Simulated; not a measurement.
Reactions of CH₅FOSSi (`OC(F)[SiH2]S`).

Gas-phase electronic energies from the program, PBE0-D4/def2-TZVP geometries. CCSD(T)/CBS adds triple-zeta CCSD(T) − MP2 to the extrapolated MP2 energy (def2 sets, frozen cores). This one scheme is used for every species. DFT in def2-TZVPP. Elements past krypton have def2 core potentials. For Br, Se, Te outer-core shells are correlated without core-valence functions, which leaves a few kJ/mol of doubt a bond. Scalar relativity is left out up to krypton. One conformer a species, not always the lowest.

```tsv
reaction	ωB97X-V (kcal/mol)	CCSD(T)/CBS(def2) (kcal/mol)
`OC(F)[SiH2]S` + SiH₄ → `FC([SiH3])[SiH2]S` + H₂O	-5.8	-9.2
`OC(F)[SiH2]S` + H₂Te → `OC(F)[TeH]` + `[SiH3]S`	7.2	5.8
`OC(F)[SiH2]S` + NH₃ → `N[SiH2]C(O)F` + H₂S	2.0	2.5
`OC(F)[SiH2]S` + SiH₄ → `OC(F)[SiH2][SiH3]` + H₂S	15.6	15.8
`OC(F)[SiH2]S` + `OBOCF` → `FCOB[SiH2]S` + `OC(O)F`	39.4	40.4
`OC(F)[SiH2]S` + HBr → `OC(F)[SiH2]Br` + H₂S	-6.5	-6.9
`OC(F)[SiH2]S` + H₂Se → `S[SiH2][SeH]` + `OCF`	-18.6	-20.2
`OC(F)[SiH2]S` + `[SiH3]S` → `[SiH3]S[SiH2]S` + `OCF`	-19.7	-21.3
`OC(F)[SiH2]S` + CH₄ → `C[SiH2]C(O)F` + H₂S	16.2	16.3
`OC(F)[SiH2]S` + H₂ → `OC(F)[SiH3]` + H₂S	10.8	11.4
```

Largest T1 diagnostic: 0.013, for `FCOB[SiH2]S`.

Wall-clock times of runs on species here: CCSD(T)/def2-TZVPP single point (24 runs), 0.1 s to 3.7 min each. They ran on 2 to 4 threads of various AMD EPYC, Arm Neoverse and Intel Xeon processors (where recorded), plus one NVIDIA H100 GPU for one of the runs. Some shared hosts and GPUs; development build.
